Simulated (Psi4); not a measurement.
disulfane (H$_{2}$S$_{2}$), singlet, geometry from GFN2-xTB.

Psi4 was given this input:
```
memory 2 GB

molecule {
0 1
S    -0.89880885    0.02604772    0.48959929
S     0.89707958    0.07839641   -0.48718121
H    -1.52188329   -0.85435140   -0.30564322
H     1.54955162   -0.81675470    0.26695388
}

set {
  basis 6-311++g**
}

energy('scf')
print_variables()
```

### Question
What does this run give for the nuclear repulsion energy, dipole moment, number of basis functions, total energy?

### Answer

* **nuclear repulsion energy**: 85.5656 Eh
* **dipole moment**: 1.47 D
* **number of basis functions**: 74
* **total energy**: -796.2323 Eh
